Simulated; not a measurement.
Bk4+, configuration [Rn] 5f7 (the NIST ground configuration). Method: scalar-relativistic Kohn-Sham, AM05, spin-polarised, spherical densities, finite nucleus; open shells are filled with parallel spins first (spin-orbit coupling, left out, can overturn this in heavy ions); Fermi nuclear charge, rms radius 5.82 fm (estimated from 0.836 A^(1/3) + 0.57 fm); computed with a radial shooting solver on a logarithmic mesh with Libxc functionals.

Unscreened Slater integrals over Kohn-Sham orbitals (cm^-1). They are taken over the spin-up orbitals. Empty in this configuration: 6d.

F0(5f,5f): 180330
F2(5f,5f): 90639
F4(5f,5f): 59478
F6(5f,5f): 43767
F0(5f,6p): 142830
F2(5f,6p): 63486
G2(5f,6p): 40019
G4(5f,6p): 30086
F0(5f,6s): 162850
G3(5f,6s): 50585
F0(5f,5d): 207150
F2(5f,5d): 100190
F4(5f,5d): 65120
G1(5f,5d): 120350
G3(5f,5d): 74626
G5(5f,5d): 53364
F0(5f,6d): 111940
F2(5f,6d): 38962
F4(5f,6d): 21036
G1(5f,6d): 19761
G3(5f,6d): 15938
G5(5f,6d): 12356
F0(6p,6p): 126210
F2(6p,6p): 69471
F0(6p,6s): 137000
G1(6p,6s): 85400
F0(6p,5d): 153190
F2(6p,5d): 52000
G1(6p,5d): 15024
G3(6p,5d): 14528
F0(6p,6d): 104570
F2(6p,6d): 52215
G1(6p,6d): 58114
G3(6p,6d): 36917
F0(6s,6s): 152830
F0(6s,5d): 179290
G2(6s,5d): 31116
F0(6s,6d): 109440
G2(6s,6d): 29657
F0(5d,5d): 250730
F2(5d,5d): 132750
F4(5d,5d): 90605
F0(5d,6d): 116740
F2(5d,6d): 28301
F4(5d,6d): 12507
G0(5d,6d): 5172.4
G2(5d,6d): 6772.3
G4(5d,6d): 5845.0
F0(6d,6d): 92509
F2(6d,6d): 50426
F4(6d,6d): 34218

Derived for the open shells (J is the average intra-shell exchange parameter used in DFT+U). 5f: F4/F2 = 0.656, F6/F2 = 0.483, J = (286 F2 + 195 F4 + 250 F6)/6435 = 7531 cm^-1.

Time and hardware: the calculation behind this took 0.35 s of wall time on one thread of Intel Xeon Platinum 8375C. The host was shared with other jobs.
